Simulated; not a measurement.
Task: Name a neutral molecule of C, Cl, N, Ti and H with size of the dipole moment (PBE/def2-TZVPP) between 3.30 and 3.60 D and HOMO energy (PBE0/def2-TZVPP) between -6.50 and -6.20 eV (PBE0-D4/def2-TZVP geometry).

Result: `C[N](C)[Ti]([Cl])([N](C)C)[N](C)C` (3.39 D, -6.49 eV). Other molecules can fit too; these were computed, each in one conformer that needn't be the lowest.

Wall time of a run on this molecule: PBE0-D4/def2-TZVP relaxation, 22 s. It ran on one NVIDIA H100 GPU, with 11 threads of AMD EPYC 7R13. Shared host; development build.
